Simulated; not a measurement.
Reactions of ClH$_{5}$SiSn (`Cl[SiH2][SnH3]`).

Isolated molecules relaxed with PBE0-D4/def2-TZVP; ΔE leaves out vibrations. CCSD(T)/CBS is the MP2 limit (def2-TZVPP, def2-QZVPP) plus CCSD(T) − MP2 in def2-TZVPP, frozen cores. This one scheme is used for every species. DFT in def2-TZVPP. Elements past krypton have def2 core potentials. For Ge, Se, Sn outer-core shells are correlated without core-valence functions, which leaves a few kJ/mol of doubt a bond. Scalar relativity is left out up to krypton. Each species was taken in one conformer, which may not be the lowest.

```tsv
reaction	PBE-D4 (kJ/mol)	PBE0-D4 (kJ/mol)	B2PLYP (kJ/mol)
`Cl[SiH2][SnH3]` + SiH₄ → `[SiH3][SiH2][SnH3]` + HCl	65	69	85
`Cl[SiH2][SnH3]` + `C[SiH2]C` → `C[SiH](C)[SiH2]Cl` + `[SnH4]`	17	18	25
`Cl[SiH2][SnH3]` + H₂Se → `[SeH][SnH3]` + `[SiH3]Cl`	-43	-47	-56
`Cl[SiH2][SnH3]` + ethanol → `CC[O][SnH3]` + `[SiH3]Cl`	21	23	4
`Cl[SiH2][SnH3]` + `[NH2][GeH3]` → `Cl[SiH2][NH][GeH3]` + `[SnH4]`	-40	-45	-55
`Cl[SiH2][SnH3]` + `COCOC=O` → `O=COC[SiH2]Cl` + `C[O][SnH3]`	-12	-9	-23
```

(1) Give the CCSD(T)/CBS values in the same order. (Best estimate.)

Largest T1 diagnostic: 0.014, for `COCOC=O`.

Results:

(1) Computed: 78, 26, -55, 6, -52, -26 kJ/mol.

Wall times of runs on species here: PBE0-D4/def2-TZVP vibrational analysis (16 runs), 1.5 s to 4.7 min each. They ran on 2 to 4 threads of AMD EPYC 7R13 or Arm Neoverse V1 (where recorded). Some shared hosts; development build.
